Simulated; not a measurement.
Isolated molecules relaxed with PBE0-D4/def2-TZVP; ΔE leaves out vibrations. CCSD(T)/CBS is the MP2 limit (def2-TZVPP, def2-QZVPP) plus CCSD(T) − MP2 in def2-TZVPP, frozen cores. One conformer a species, not always the lowest.

Reaction (formal exchange of groups at a C–C bond): `C=CC(C)CC` + `C1N[SiH2]1` → `CC1N[SiH2]1` + `C=CCCC`

```tsv
species	HF/def2-TZVPP energy (Eh)
`C=CC(C)CC`	-234.26455
`C1N[SiH2]1`	-384.16236
`CC1N[SiH2]1`	-423.21359
`C=CCCC`	-195.21714
```

(1) Work out ΔE.

Largest T1 diagnostic among the species: 0.012.

## Answers

(1) ΔE = (-423.21359) + (-195.21714) − (-234.26455) − (-384.16236) = -0.00382 Eh = -0.10 eV. CCSD(T)/CBS gives -0.03 eV.

The D4 term adds +0.05 eV with B3LYP and +0.03 eV with PBE0; it sums over pairs of atoms, weighted by their polarisabilities, and B3LYP, whose exchange is more repulsive, gets the larger term. In def2-TZVPP, CCSD(T) changes the Hartree–Fock value by +0.08 eV (the triples alone add +0.01 eV) and MP2 changes it by +0.10 eV.

B3LYP here is the variant with VWN-RPA as its local correlation; programs differ in this.

Wall-clock times of runs on species here: PBE0-D4/def2-TZVP vibrational analysis (2 runs), 72 s to 3.3 min each. They ran on 2 threads of Arm Neoverse V1. Shared hosts; development build.
